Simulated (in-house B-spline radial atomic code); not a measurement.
Values are calculated unless marked as measured or tabulated.
# C6 from the polarisability at imaginary frequency: Fl²⁺

B3LYP (VWN-RPA) linear response of the closed shell [Rn] 5f14 6d10 7s2, from a B-spline radial code for spherical atoms; scalar-relativistic (spin-free one-electron X2C), finite nucleus, no spin-orbit coupling; shells from n = 5 respond.

The dispersion coefficient of two like species is C6 = (3/π) ∫ α(iu)² du from 0 to ∞.

```tsv
u (hartree)	α(iu) (bohr³)
0	12.55
0.156	12.06
0.364	10.43
0.624	8.246
1.04	5.747
1.56	3.925
2.34	2.479
3.64	1.402
5.2	0.8558
7.79	0.4748
13	0.2122
26	0.06426
```

Q: Fit one oscillator, α(iu) = α(0)/(1 + u²/ω²), through u = 1.56 and estimate C6.

A: From α(0)/α(iu) − 1 = 12.55/3.925 − 1 = 2.1975, ω = u/√2.1975 = 1.0524 hartree (28.6 eV). London's formula gives C6 = (3/4) α(0)² ω = 0.75 × 12.55² × 1.0524 = 124.3 hartree·bohr⁶, and the oscillator holds f = α(0) ω² = 13.90 electrons, of a sum of oscillator strengths of 57.8.

Q: How does that compare with the full integral?

A: The program's quadrature over all excitations gives C6 = 115.7, so the single oscillator is off by +7.5 %. At the last point the fit gives α = 0.0205 against 0.0643: higher excitations, and deeper shells where there are any, keep the true curve higher at large u.

Run time: the calculation behind this took 2.8 s of wall time on one thread of AMD EPYC 9R45 (Zen 5). The host was shared with other jobs.
